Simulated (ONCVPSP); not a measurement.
**Pseudopotential generation for platinum (Pt): ONCV, PBE, scalar-relativistic.**

```json
{
 "Element": "platinum (Pt)",
 "Generator": "ONCVPSP 4.0.1",
 "Type": "optimised norm-conserving Vanderbilt (ONCV)",
 "Functional": "PBE",
 "Relativity": "scalar-relativistic",
 "Frozen core": "[Kr] 4d10",
 "Valence charge": "32",
 "Reference configuration": "4f14 5s2 5p6 5d9.5 6s0.5",
 "Partial waves": "5s+6s: rc 1.40 bohr, ncon 4, nbas 8, qcut 10 1/bohr, 2 projectors; 5p: rc 1.55 bohr, ncon 3, nbas 7, qcut 9.4 1/bohr, 3 projectors, debl 3.5 Ha; 5d: rc 1.60 bohr, ncon 3, nbas 6, qcut 6.7 1/bohr, 2 projectors, debl 2.5 Ha; 4f: rc 0.90 bohr, ncon 4, nbas 8, qcut 18 1/bohr, 2 projectors, debl 0.8 Ha",
 "Local potential": "polynomial inside 0.75 bohr (lpopt 3, dvloc0 3 Ha)",
 "Core correction": "Teter function, fcfact 4.5, rcfact 1.3"
}
```

In the f channel the program set the typed energies aside and used -2.528, 0.250 Ha.

What the tests gave:

```
Cutoffs needed             : 152 Ha and 239 Ha (the cutoffs (Ha) at which the residual kinetic energy of the hardest occupied pseudo-wave falls to 1 and 0.1 mHa per electron)
Ghost test                 : ghosts flagged at negative energy: s at -121.2 eV; GHOST(+) flagged for p at 419.8 eV; a true bound ghost makes a file unfit for plane-wave use
Largest excitation error   : -13 meV (all-electron minus pseudo) for 4f14 5s2 5p6 5d7 6s0, out of 4 test configurations
rms error of d²Exc/dni dnj : 5.05 mHa without and 1.82 mHa with the model core
```

Generation and tests took about 5.6 s on one core of a shared server CPU.
